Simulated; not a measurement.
Reaction (ligand exchange at a B–O bond): `BO[SiH]([SiH3])Cl` + `CNC` → `BN(C)C` + `O[SiH]([SiH3])Cl`

Calculated with an electronic-structure code (gas phase, PBE0-D4/def2-TZVP geometries, no zero-point term in ΔE). CCSD(T)/CBS adds triple-zeta CCSD(T) − MP2 to the extrapolated MP2 energy (def2 sets, frozen cores). Functionals use def2-TZVPP. B3LYP here is the variant with VWN-RPA as its local correlation; programs differ in this. Each species was taken in one conformer, which may not be the lowest.

```csv
level,ΔE (kJ/mol),difference from CCSD(T)/CBS
PBE-D4,-36.4,-5.9
r2SCAN-D4,-31.8,-1.3
PBE0-D4,-32.5,-2.0
B3LYP-D4,-27.6,2.9
ωB97X-V,-26.9,3.6
ωB97M-V,-29.4,1.1
B2PLYP,-27.9,2.6
PBE,-35.8,-5.3
r2SCAN,-31.8,-1.3
PBE0,-32.1,-1.6
B3LYP,-26.5,4.0
HF/def2-TZVPP,-8.1,22.4
MP2/def2-TZVPP,-32.3,-1.8
SCS-MP2/def2-TZVPP,-27.6,2.9
CCSD/def2-TZVPP,-26.9,3.6
CCSD(T)/def2-TZVPP,-29.9,0.6
HF/def2-QZVPP,-7.2,23.3
MP2/def2-QZVPP,-32.3,-1.8
SCS-MP2/def2-QZVPP,-27.6,2.9
HF/CBS(def2),-7.1,23.4
MP2/CBS(def2),-32.8,-2.3
CCSD/CBS(def2),-27.4,3.1
CCSD(T)/CBS,-30.5,0
```

Largest T1 diagnostic among the species: 0.013.

In def2-TZVPP, CCSD(T) changes the Hartree–Fock value by −21.8 kJ/mol (the triples alone add −3.1 kJ/mol) and MP2 changes it by −24.2 kJ/mol. From PBE to PBE0 (25 % exact exchange), in def2-TZVPP and without D4, ΔE moves by +3.6 kJ/mol.

CCSD(T)/CBS has its own doubt, a few kJ/mol and more with outer-core shells, so smaller differences from it don't rank the levels.

Wall times of runs on species here (9 to 12 atoms): PBE-D4/def2-TZVPP single point (4 runs), 1.8 to 6.5 s each on 2 to 4 threads; PBE0-D4/def2-TZVP vibrational analysis (3 runs), 67 s to 5 min each on 2 threads. The processor was Arm Neoverse V1 (where recorded). Some hosts were shared, so the times are rough. The program was a development build.
